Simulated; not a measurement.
The numbers below are computed, except where a source is named.
Ir+, 76 electrons, occupied as [Xe] 4f14 5d8 (not the ground configuration).

Level of theory: scalar-relativistic Kohn-Sham, LDA (Slater exchange, Perdew-Zunger correlation), spin-polarised, spherical densities, finite nucleus; open shells are filled with parallel spins first (spin-orbit coupling, left out, can overturn this in heavy ions); Fermi nuclear charge, rms radius 5.4032 fm (a radial shooting solver on a logarithmic mesh with Libxc functionals).

Energy parts (eV):
total: -484737.03
kinetic: 538525.62
electron-nucleus: -1202428.53
Hartree: 188307.27
exchange-correlation: -9141.39

Orbitals (lengths in bohr, moments of r in powers of bohr; <r^-3> diverges for s and p1/2; r(max) is where P^2 peaks):
orbital,occ.,eigenvalue (eV),<r^2>,<r^-3>,<r>,r(max)
1s up,1,-76043.64,0.0004202,-,0.01745,0.01083
1s down,1,-76043.64,0.0004202,-,0.01745,0.01083
2s up,1,-13309.34,0.006426,-,0.07367,0.06235
2s down,1,-13309.23,0.006426,-,0.07367,0.06235
2p up,3,-11571.76,0.005366,23020,0.06626,0.05139
2p down,3,-11571.66,0.005366,23020,0.06626,0.05139
3s up,1,-3116.691,0.04156,-,0.1906,0.1758
3s down,1,-3116.636,0.04156,-,0.1906,0.1758
3p up,3,-2608.363,0.04248,5212,0.1914,0.1746
3p down,3,-2608.305,0.04248,5212,0.1914,0.1746
3d up,5,-2046.690,0.03518,657.2,0.1733,0.1421
3d down,5,-2046.606,0.03518,657.2,0.1733,0.1421
4s up,1,-668.4119,0.2026,-,0.4236,0.3974
4s down,1,-668.2977,0.2026,-,0.4236,0.3974
4p up,3,-501.5485,0.2311,1240,0.4508,0.4176
4p down,3,-501.4338,0.2311,1240,0.4508,0.4176
4d up,5,-296.2715,0.2652,135.4,0.4787,0.4263
4d down,5,-296.1352,0.2650,135.5,0.4786,0.4263
5s up,1,-104.0768,1.078,-,0.9796,0.8907
5s down,1,-103.2864,1.074,-,0.9778,0.8895
4f up,7,-67.9826,0.3524,24.99,0.5359,0.3943
4f down,7,-67.7763,0.3508,25.04,0.5350,0.3943
5p up,3,-61.0364,1.470,197.6,1.139,1.004
5p down,3,-60.0767,1.465,199.0,1.137,1.002
5d up,5,-14.0264,3.519,10.50,1.718,1.315
6s up,0,-13.1749,8.415,-,2.729,2.352
5d down,3,-13.0012,3.624,10.39,1.738,1.314
6s down,0,-12.5427,8.727,-,2.778,2.378
6p up,0,-6.9249,15.19,14.54,3.653,3.086
6p down,0,-6.5835,16.01,13.29,3.750,3.156

The highest occupied level is 5d down at -13.001 eV. The configuration is held as typed, so some empty levels lie below it. The electron density at the nucleus is 1.94e+06 e/bohr^3 (large components only). The spin density at the nucleus is -7.743 e/bohr^3 (1s -0.164, 2s -0.702, 3s -0.050, 4s 0.477, 5s -7.303).

The calculation behind this took 0.21 s on one thread (processor not recorded).
